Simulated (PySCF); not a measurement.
# Löwdin shares of the frontier orbitals

Compound: C3H9NOSi2.
Atom-mapped SMILES: `[CH2:1]=[N:2][Si@H:3]1[CH2:4][CH2:5][SiH2:6][O:7]1` (hydrogens: H8, H9 on C1; H10 on Si3; H11, H12 on C4; H13, H14 on C5; H15, H16 on Si6)

The calculation used TDDFT CAM-B3LYP/def2-SVPD, vertical, gas phase, core orbitals frozen in the response in PySCF. One conformer (not necessarily the lowest) at the GFN2-xTB geometry, without solvent, vibrations or thermal averaging.

Frontier orbitals with the atoms that hold most of them (Löwdin shares over 4%, at most four atoms; ? is withheld):

```tsv
orbital	ε (eV)	atoms
LUMO+2	1.36	Si6 20%, C5 11%, Si3 8%, C1 8%
LUMO+1	1.34	Si3 19%, C1 16%, Si6 14%, C4 8%
LUMO	?	?
HOMO	-8.52	?
HOMO-1	-9.33	C4 20%, C5 18%, Si3 12%, Si6 11%
HOMO-2	-9.92	O7 25%, C5 22%, Si6 15%, C4 12%
HOMO-3	-10.06	O7 28%, Si6 18%, H16 12%, C4 10%
```

Q: Which atoms hold the LUMO, and with what shares?

A: C1 (bonded to N and 2 H) 41%; N2 (bonded to C and Si) 32%; H8 (bonded to C) 7%; H9 (bonded to C) 7%. By element: carbon 41% or more, nitrogen 32%, hydrogen 14% or more.

Q: Which atoms hold the HOMO, and with what shares?

A: N2 (bonded to C and Si) 56%; C1 (bonded to N and 2 H) 16%; Si3 (bonded to C, N, O and H) 10%; H9 (bonded to C) 6%.

Q: What is the LUMO energy, and the HOMO–LUMO gap?

A: ε(LUMO) = 0.21 eV; the gap is 8.73 eV (0.3209 hartree).

Q: How does S1 compare with the orbital gap of 8.73 eV?

A: S1 is at 4.04 eV (f = 0.0004), 4.69 eV below the gap, made of HOMO→LUMO (96%). Without the coupling terms of the response equations the lowest excitation would equal the gap.

Q: Give energy, strength and leading configuration of S1 and S3, and follow the Löwdin shares of the leading atoms from the occupied to the empty orbital.

A: 
- S1 (4.04 eV, f 0.0004), HOMO→LUMO (96%): N2 56% → 32%, C1 16% → 41%
- S3 (6.82 eV, f 0.138), HOMO-1→LUMO (74%): C4 20% → at most 7%, C5 18% → at most 7%, C1 at most 12% → 41%, N2 at most 12% → 32%

Löwdin shares depend on the basis, the more so with diffuse functions.

Hardware: one thread of an Arm Neoverse N1, shared host. Cost: 1.7 min wall (with the writing of density and orbital grids), 1.0 GiB resident at most.
